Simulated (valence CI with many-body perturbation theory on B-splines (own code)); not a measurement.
Results of a calculation; reference values are marked as such.
# Es LXVII: magnetic and hyperfine properties of the levels

Level of theory: configuration interaction combined with many-body perturbation theory (CI+MBPT): five valence electrons over a frozen Dirac-Fock core [Ar] 3d10, a basis of 11 s, 11 p, 10 d, 8 f, 5 g, 2 h functions for each j, with the one-electron correlation potential Σ1 (screened to all orders), the two-electron term Σ2, the three-electron term Σ3, Breit, model QED; selected single and double excitations, second order for the rest, scaled by the run's own slope (own B-spline code, finite nucleus).

No measured spectrum was set against this ion. As an estimate, large intervals hold to a few tenths of a per cent, small ones and those within an open d or f shell to about a per cent. Among the levels kept, up to 2100 cm⁻¹ of a level comes from second order outside the variational space, and about a tenth of that is noise between levels of different J, which matters for small intervals.

A/g_I is the dipole constant over the nuclear g factor μ/I (μ in nuclear magnetons, uniformly magnetised nucleus), B/Q the quadrupole constant per barn. Both hold the static response of the core; the bare values leave it out. Large factors of s and p1/2 electrons are usually good to 5 to 10 %; those of open d and f shells near neutrality can be off by tens of per cent, and small factors of p3/2, d and f electrons come from cancelling terms and can be off by a factor of two or in sign, in half-filled shells by more. B is blank for J = 1/2, where it vanishes, and for nearly pure S terms. Energies count from the lowest level.

Levels are named by their leading jj configuration (3d3/2^4 stands for four electrons in 3d with j = 3/2), which in mixed levels can hold well under half, so a name can repeat and another be missing. Letters in brackets count levels of one name in rising energy.

| Level | E (eV) | g | A/g_I (MHz) | A/g_I bare | B/Q (MHz/b) | B/Q bare |
| --- | --- | --- | --- | --- | --- | --- |
| (4s^2 4p1/2^2 4p3/2) J=3/2 | 0.00 | 1.333 | 182000 | 175000 | 399000 | 390000 |
| (4s^2 4p1/2^2 4d3/2) J=3/2 | 246.94 | 0.783 | 96400 | 97100 | 74200 | 73600 |
| (4s^2 4p1/2^2 4d5/2) J=5/2 | 350.37 | 1.194 | 37100 | 37700 | 59000 | 58200 |
| (4s^2 4p1/2 4p3/2^2) J=3/2 | 454.97 | 1.457 | -414000 | -407000 | 19200 | 18700 |
| (4s^2 4p1/2 4p3/2^2) J=5/2 | 462.74 | 1.189 | 782000 | 762000 | -416 | -367 |
| (4s^2 4p1/2 4p3/2^2) J=1/2 | 473.32 | 0.650 | 3180000 | 3100000 |  |  |
| (4s^2 4p1/2^2 4f5/2) J=5/2 | 618.60 | 0.846 | 17500 | 19600 | 9000 | 6940 |
| (4s 4p1/2^2 4p3/2^2) J=5/2 | 626.55 | 1.460 | 1810000 | 1760000 | 54200 | 52900 |
| (4s 4p1/2^2 4p3/2^2) J=1/2 | 649.88 | 2.022 | 8180000 | 7970000 |  |  |
| (4s^2 4p1/2^2 4f7/2) J=7/2 | 650.61 | 1.135 | 11800 | 13100 | 1890 | -1470 |
| (4s 4p1/2^2 4p3/2^2) J=3/2 | 651.72 | 1.177 | -1370000 | -1340000 | -37200 | -36400 |
| (4s^2 4p1/2 4p3/2 4d3/2) J=5/2 [a] | 700.04 | 0.959 | 585000 | 571000 | -37400 | -36000 |
| (4s^2 4p1/2 4p3/2 4d3/2) J=3/2 [a] | 701.50 | 0.892 | 551000 | 539000 | -239000 | -233000 |
| (4s^2 4p1/2 4p3/2 4d3/2) J=1/2 [a] | 701.51 | 0.190 | 1350000 | 1330000 |  |  |
| (4s^2 4p1/2 4p3/2 4d3/2) J=7/2 | 708.47 | 1.013 | 573000 | 559000 | 460000 | 450000 |
| (4s^2 4p1/2 4p3/2 4d3/2) J=5/2 [b] | 731.00 | 1.144 | -107000 | -105000 | 428000 | 418000 |
| (4s^2 4p1/2 4p3/2 4d3/2) J=3/2 [b] | 734.63 | 1.189 | 21700 | 20200 | 33300 | 31900 |
| (4s^2 4p1/2 4p3/2 4d3/2) J=1/2 [b] | 735.71 | 1.679 | 1240000 | 1200000 |  |  |
| (4s^2 4p1/2 4p3/2 4d5/2) J=7/2 [a] | 791.74 | 1.305 | -251000 | -245000 | 436000 | 427000 |
| (4s^2 4p1/2 4p3/2 4d5/2) J=9/2 | 800.85 | 1.179 | 434000 | 423000 | 452000 | 442000 |
| (4s^2 4p1/2 4p3/2 4d5/2) J=3/2 [a] | 802.52 | 1.326 | -566000 | -551000 | -159000 | -156000 |
| (4s^2 4p1/2 4p3/2 4d5/2) J=5/2 [a] | 805.44 | 1.108 | 631000 | 617000 | -292000 | -285000 |
| (4s^2 4p1/2 4p3/2 4d5/2) J=5/2 [b] | 819.54 | 1.291 | -287000 | -280000 | -2270 | -1880 |
| (4s^2 4p1/2 4p3/2 4d5/2) J=7/2 [b] | 822.03 | 1.133 | 520000 | 508000 | -29500 | -28300 |
| (4s^2 4p1/2 4p3/2 4d5/2) J=3/2 [b] | 825.95 | 0.936 | 995000 | 974000 | 40400 | 39600 |
| (4s^2 4p1/2 4p3/2 4d5/2) J=1/2 | 827.93 | 1.215 | -1050000 | -1020000 |  |  |
| (4s 4p1/2^2 4p3/2 4d3/2) J=5/2 [a] | 870.36 | 1.244 | 1370000 | 1340000 | 134000 | 130000 |
| (4s 4p1/2^2 4p3/2 4d3/2) J=3/2 [a] | 871.23 | 1.252 | 701000 | 682000 | 4920 | 4190 |
| (4s 4p1/2^2 4p3/2 4d3/2) J=1/2 [a] | 871.77 | 2.306 | 4430000 | 4310000 |  |  |
| (4s 4p1/2^2 4p3/2 4d3/2) J=7/2 | 878.67 | 1.224 | 1320000 | 1290000 | 451000 | 441000 |
| (4s 4p1/2^2 4p3/2 4d3/2) J=3/2 [b] | 892.66 | 1.004 | 662000 | 646000 | -215000 | -210000 |
| (4s 4p1/2^2 4p3/2 4d3/2) J=5/2 [b] | 900.28 | 0.924 | -600000 | -584000 | 274000 | 268000 |
| (4s 4p1/2^2 4p3/2 4d3/2) J=1/2 [b] | 901.18 | 0.543 | 1360000 | 1330000 |  |  |
| (4s^2 4p3/2^3) J=3/2 | 929.63 | 1.314 | 185000 | 179000 | -418000 | -408000 |
| (4s^2 4p1/2 4d3/2^2) J=5/2 | 953.13 | 0.758 | 678000 | 664000 | 29100 | 28400 |
| (4s 4p1/2^2 4p3/2 4d5/2) J=9/2 | 960.22 | 1.334 | 1020000 | 993000 | 455000 | 444000 |
| (4s 4p1/2^2 4p3/2 4d5/2) J=5/2 [a] | 974.74 | 1.367 | 1610000 | 1570000 | -230000 | -224000 |
| (4s^2 4p1/2 4d3/2^2) J=1/2 | 981.00 | 0.643 | 3170000 | 3090000 |  |  |
| (4s 4p1/2^2 4p3/2 4d5/2) J=7/2 [a] | 982.01 | 1.258 | 516000 | 504000 | 245000 | 240000 |
| (4s 4p1/2^2 4p3/2 4d5/2) J=3/2 [a] | 983.30 | 1.075 | -915000 | -889000 | -190000 | -186000 |

Run time: the run behind this took 7.2 min of wall time on one thread of Intel Xeon Platinum 8259CL (Skylake/Cascade Lake). The host was shared with other jobs, which can slow a run.
